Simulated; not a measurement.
Reactions of `C[SiH](N)O`.

Computed with an electronic-structure code on PBE0-D4/def2-TZVP structures; ΔE is electronic, products minus reactants. CBS: MP2 limit from def2 TZ/QZ plus the TZ coupled-cluster correction, frozen cores. This one scheme is used for every species. Functionals use def2-TZVPP. No spin–orbit coupling; open shells (•) take unrestricted orbitals. For Ge, Se outer-core shells are correlated without core-valence functions, which leaves a few kJ/mol of doubt a bond. Scalar relativity is left out up to krypton. Each species was taken in one conformer, which may not be the lowest.

| reaction | CCSD/CBS(def2) (kJ/mol) | r2SCAN-D4 (kJ/mol) |
| --- | --- | --- |
| `C[SiH](N)O` + `N[SiH2]N` → `N[SiH2]N[SiH](N)O` + CH₄ | -91 | -95 |
| `C[SiH](N)O` + H₂Se → `C[SiH](N)[SeH]` + H₂O | 37 | 40 |
| `C[SiH](N)O` + `[OH][GeH2][OH]` → `C[SiH](O)[O][GeH2][OH]` + NH₃ | -74 | -75 |
| `C[SiH](N)O` → `[CH3]`• + `N[SiH]O`• | 406 | 380 |

(1) Give the CCSD(T)/CBS values in the same order. (An estimate is asked.)

Largest T1 diagnostic: 0.014, for `N[SiH]O`•.

Results:

(1) Computed: -93, 35, -75, 414 kJ/mol.

Wall-clock times of runs on species here: PBE0-D4/def2-TZVP relaxation (12 runs), 0.8 to 62 s each. They ran on 2 to 4 threads of AMD EPYC 7R13 or Arm Neoverse V2 (where recorded), plus one NVIDIA H100 GPU for 2 of the runs. Some shared hosts and GPUs; development build.
